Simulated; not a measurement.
Input (wB97X/def2-TZVPD):

Input:
```yaml
crystal:
  periodic: [false, false, false]
  atoms:
    - {symbol: Ag, position_ang: [-0.00000000, -0.00000000, -0.66703697]}
    - {symbol: Cl, position_ang: [0.00000000, 0.00000000, 1.84416103]}
basis:
  gaussian:
    orbitals: def2-TZVPD
hamiltonian:
  xc: {name: wB97X}
```

End of the output:

```
integrals: 0.04 GiB planned
647 factors; their error is unknown
integrals: 0.07 GiB planned
135 factors; integrals over basis functions are off by at most 6.5e-5 eV
mean field: 0.29 GiB planned
mean field evaluation 1: about -16522.3998 eV, gradient 3.2e1 eV
mean field evaluation 2: about -16522.7023 eV, gradient 3.4e1 eV
mean field evaluation 4: about -16524.0123 eV, gradient 1.3e0 eV
mean field evaluation 8: about -16524.0153 eV, gradient 4.7e-2 eV
mean field evaluation 16: about -16524.0486 eV, gradient 2.5e-5 eV
mean field -16524.04860504 eV, -607.2475858328 hartree, gradient 2.5e-5 eV, S^2 0.000000; 0 other end points of the search recorded, 0 dependent functions left out
reference -16524.04856592 eV, -607.2475843951 hartree; 18, 18 occupied and 68, 68 virtual orbitals, 647 factors
Total energy: -16524.04856592 eV, -607.2475843951 hartree
```
